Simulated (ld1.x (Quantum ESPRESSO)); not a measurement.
**Ce (Z = 58): ultrasoft pseudisation with PBE, scalar-relativistic reference atom.**

Input for ld1.x (Quantum ESPRESSO) 7.5:

```
&input
   title='Ce', zed=58., rel=1, dft='PBE', iswitch=3,
   config='[Xe] 4f1 5d1.5 6s1.5 6p0',
   nld=4, rlderiv=4.60, eminld=-4.0, emaxld=5.0, deld=0.02
 /
 &inputp
   pseudotype=3, tm=.true., lloc=-2, rcloc=1.00,
   nlcc=.true., new_core_ps=.true., rcore=0.45,
   file_pseudopw='Ce.UPF', file_wfcaegen='ae.wfc', file_wfcncgen='nc.wfc', file_beta='beta', file_chi='chi', file_wfcusgen='us.wfc'
 /
8
6S  1  0   1.50   0.00  3.55  4.25  0.0
6S  1  0   0.00   4.15  3.55  4.25  0.0
5P  2  1   6.00   0.00  2.70  3.60  0.0
6P  3  1   0.00   0.00  2.70  3.60  0.0
5D  3  2   1.50   0.00  2.50  2.85  0.0
5D  3  2   0.00   0.30  2.50  2.85  0.0
4F  4  3   1.00   0.00  0.70  0.90  0.0
4F  4  3   0.00   2.60  0.70  0.90  0.0
 &test
   configts(1)='4f1 5p6 5d1.5 6s1.5 6p0'
 /
```

Command:

```bash
ld1.x < Ce.in > Ce.out
```

Output (shortened: banner, matrices, multipoles, cross overlaps and the repeated all-electron block are left out):

```
[... start of the log left out ...]
       Warning: n=1, l=0 expected 0 nodes, found 1
       Setting wfc to zero for this iteration
       (This warning will only be printed once per wavefunction)

       Zero norm: self consistency problem; state:  4 (l=  0, j=0.0)

     ------------------- End of pseudopotential generation -------------------

     Computing logarithmic derivative in   4.57601

       Warning: n=2, l=1 expected 0 nodes, found 1
       Setting wfc to zero for this iteration
       (This warning will only be printed once per wavefunction)

       Zero norm: self consistency problem; state:  2 (l=  1, j=0.0)
       Zero norm: self consistency problem; state:  4 (l=  0, j=0.0)

       Warning: n=4, l=3 expected 0 nodes, found 1
       Setting wfc to zero for this iteration
       (This warning will only be printed once per wavefunction)

       Zero norm: self consistency problem; state:  1 (l=  3, j=0.0)
       Zero norm: self consistency problem; state:  2 (l=  1, j=0.0)

       Warning: n=3, l=2 expected 0 nodes, found 1
       Setting wfc to zero for this iteration
       (This warning will only be printed once per wavefunction)

       Zero norm: self consistency problem; state:  3 (l=  2, j=0.0)

 %%%%%%%%%%%%%%%%%%%%%%%%%%%%%%%%%%%%%%%%%%%%%%%%%%%%%%%%%%%%%%%%%%%%%%%%%%%%%%
     Error in routine chargeps (1):
     negative rho
 %%%%%%%%%%%%%%%%%%%%%%%%%%%%%%%%%%%%%%%%%%%%%%%%%%%%%%%%%%%%%%%%%%%%%%%%%%%%%%

     stopping ...
```

The run stopped because the pseudo-density turned negative during the self-consistent test, most likely because a state had been found with a wrong node count and its wave set to zero before.

The run took about 1.1 s on one core of a shared server CPU.
